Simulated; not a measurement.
`BB(C)Cl` + `NCS[SiH3]` → `CNCS[SiH3]` + `BBCl`  (substitution at a C–B bond)

Gas-phase electronic energies from the program, PBE0-D4/def2-TZVP geometries. CBS: MP2 limit from def2 TZ/QZ plus the TZ coupled-cluster correction, frozen cores. DFT in def2-TZVPP. Each species was taken in one conformer, which may not be the lowest.

`BB(C)Cl`:

```xyz
9

B     0.750    0.375   -1.402
B     0.321    0.222    0.192
C    -0.849   -0.551    0.865
Cl    1.410    1.179    1.221
H     1.562   -0.353   -1.902
H     0.312    1.248   -2.095
H    -0.590   -0.927    1.858
H    -1.666    0.170    1.009
H    -1.248   -1.364    0.255
```

`NCS[SiH3]`:

```xyz
11

N     0.897    0.132    2.042
C     0.067   -0.281    0.943
S    -0.433    1.218    0.014
Si   -0.717    0.352   -1.904
H     1.025   -0.621    2.705
H     1.805    0.444    1.722
H    -0.833   -0.755    1.338
H     0.539   -0.976    0.234
H     0.521   -0.339   -2.358
H    -1.048    1.472   -2.818
H    -1.823   -0.644   -1.917
```

`CNCS[SiH3]`:

Cartesian coordinates in Å:
```
C -2.226 0.848 -0.007
N -1.606 -0.408 -0.374
C -0.199 -0.384 -0.503
S 0.696 0.009 1.106
Si 2.686 -0.315 0.458
H -1.991 1.599 -0.766
H -1.896 1.238 0.966
H -3.309 0.723 0.015
H -1.906 -1.159 0.233
H 0.164 -1.356 -0.840
H 0.093 0.382 -1.224
H 3.073 0.636 -0.621
H 2.855 -1.695 -0.077
H 3.566 -0.119 1.635
```

`BBCl`:

Z-matrix (Å, degrees):
```
B
B 1 1.654
H 1 1.198 2 121.6
H 1 1.198 2 121.7 3 179.5
Cl 2 1.753 1 117.9 3 -89.7
H 2 1.196 1 126.1 3 90.3
```

Q: Is it downhill or uphill in electronic energy at CCSD(T)/CBS, and by how much? (Best estimate.)

A: Computed: Uphill: ΔE = +68.6 kJ/mol.

Q: What do these levels give: ωB97M-V, B2PLYP, HF/def2-TZVPP, SCS-MP2/def2-TZVPP, CCSD/def2-TZVPP, SCS-MP2/def2-QZVPP? (Best estimate.)

A: the program gave: ωB97M-V 70.0, B2PLYP 66.3, HF/def2-TZVPP 63.5, SCS-MP2/def2-TZVPP 64.6, CCSD/def2-TZVPP 66.7, SCS-MP2/def2-QZVPP 66.2 kJ/mol.

Largest T1 diagnostic among the species: 0.012.

Wall times of runs on species here (6 to 14 atoms): PBE0-D4/def2-TZVPP single point (4 runs), 1.4 to 3.3 s each; B97M-V/def2-TZVPP single point (3 runs), 4.4 to 10 s each; wB97M-V/def2-TZVPP single point (4 runs), 5.5 to 13 s each; PBE0-D4/def2-TZVP relaxation (4 runs), 14 to 66 s each; CCSD(T)/def2-TZVPP single point (4 runs), 9 s to 7.1 min each; PBE0-D4/def2-TZVP vibrational analysis (3 runs), 34 s to 2.2 min each. They ran on 2 to 4 threads of various Arm Neoverse and Intel Xeon processors. The hosts were shared, so the times are rough. The program was a development build.
